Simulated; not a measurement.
The aim was a calculation of C4H9 (SMILES C[C-](C)C), charge -1, singlet, geometry from GFN2-xTB (a gas-phase anion, which may not be bound at this level) with CCSD/STO-3G.

The program was given this input:
Input:
```yaml
crystal:
  periodic: [false, false, false]
  atoms:
    - {symbol: C, position_ang: [0.00366132, -0.00257993, 0.50987381]}
    - {symbol: C, position_ang: [0.00604899, 1.42125247, -0.05700883]}
    - {symbol: H, position_ang: [-0.00171725, 1.48743097, -1.17683124]}
    - {symbol: H, position_ang: [-0.87186003, 1.98005613, 0.29102195]}
    - {symbol: H, position_ang: [0.89392380, 1.97203055, 0.27830152]}
    - {symbol: C, position_ang: [1.22682796, -0.71573222, -0.07658806]}
    - {symbol: H, position_ang: [1.27104904, -0.74055799, -1.19724426]}
    - {symbol: H, position_ang: [2.15487708, -0.23527963, 0.25807796]}
    - {symbol: H, position_ang: [1.26497933, -1.76050060, 0.25675066]}
    - {symbol: C, position_ang: [-1.23425894, -0.70454644, -0.05885878]}
    - {symbol: H, position_ang: [-1.29484415, -0.72889586, -1.17875997]}
    - {symbol: H, position_ang: [-1.27709886, -1.74894672, 0.27506338]}
    - {symbol: H, position_ang: [-2.15298495, -0.21570016, 0.28911112]}
basis:
  gaussian:
    orbitals: STO-3G
total_charge: -1
magnetization: {spin_polarized: false}
correlation: {method: ccsd}
scf: {max_iter: 200}
```

Output, abridged:

```
Error: invalid value for `basis.gaussian`: such a run doesn't read scf.max_iter; remove what it names
```

Question: Why isn't this the intended calculation, and what should change?

Answer: A plane-wave key was typed in a Gaussian-basis run. The program stops before any SCF cycle: `Error: invalid value for 'basis.gaussian': such a run doesn't read scf.max_iter; remove what it names`. Mend: drop it.
```diff
 correlation: {method: ccsd}
-scf: {max_iter: 200}
```
The mended run converges to -154.87521 Eh.
